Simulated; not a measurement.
`C[O][SnH3]` + `CC(=O)O` → `CC(=O)[O][SnH3]` + CH₃OH at 600 K and 1 bar (ligand exchange at the Sn–O bond).

Computed with an electronic-structure code on PBE0-D4/def2-TZVP structures; ΔE is electronic, products minus reactants. CBS: MP2 limit from def2 TZ/QZ plus the TZ coupled-cluster correction, frozen cores. This one scheme is used for every species. def2 core potentials past Kr. For Sn outer-core shells are correlated without core-valence functions, which leaves a few kJ/mol of doubt a bond. Each species was taken in one conformer, which may not be the lowest. Close contacts that the SMILES don't draw, and that count in the energies: Sn···O 2.65 Å in `CC(=O)[O][SnH3]`.

```csv
species,CCSD(T)/CBS energy (Eh),H − E (kJ/mol),S (J/(mol·K))
`C[O][SnH3]`,-330.83288,212.2,399.2
`CC(=O)O`,-228.87529,204.1,348.2
`CC(=O)[O][SnH3]`,-444.10417,253.8,460.7
CH₃OH,-115.61712,163.6,277.3
```

H − E and S are ideal-gas, rigid-rotor, harmonic terms from PBE0-D4/def2-TZVP, for one conformer and one mirror image of each species. 1 Eh = 2625.50 kJ/mol, R = 8.31446 J/(mol·K).

**Question.** By hand: ΔE, ΔH, ΔS and ΔG.

**Answer.** ΔE = (-444.10417) + (-115.61712) − (-330.83288) − (-228.87529) = -0.01312 Eh = -34.4 kJ/mol. Δ(H − E) = 253.8 + 163.6 − 212.2 − 204.1 = 1.1, so ΔH = -33.3 kJ/mol. ΔS = 460.7 + 277.3 − 399.2 − 348.2 = -9.4 J/(mol·K). ΔG = -33.3 − 600 × (-9.4)/1000 = -27.7 kJ/mol.

**Question.** By hand: the equilibrium constant, and the temperature at which ΔG would vanish if ΔH and ΔS stayed fixed.

**Answer.** log₁₀ K = −ΔG/(RT ln 10) = 2.4. ΔG = 0 at ΔH/ΔS = 3543 K, far beyond where these terms or the molecules hold.

The number of gas molecules stays the same, so ΔS is small and ΔH decides. A doubt of 5 kJ/mol in ΔE shifts log₁₀ K by 0.4 here. Other conformers and mirror images would add mixing entropy, several J/(mol·K) or more a flexible species. These are equilibria of isolated gas molecules and say nothing of rates. Largest T1 diagnostic: 0.016 (customary marks: 0.02 for closed shells, 0.045 for open ones).

Wall-clock times of runs on species here (6 to 11 atoms): PBE0-D4/def2-TZVP relaxation (4 runs), 6 to 70 s each; PBE0-D4/def2-TZVP vibrational analysis (4 runs), 29 s to 2.5 min each. They ran on 2 to 4 threads of Arm Neoverse V2 (where recorded). Some hosts were shared, so the times are rough. The program was a development build.
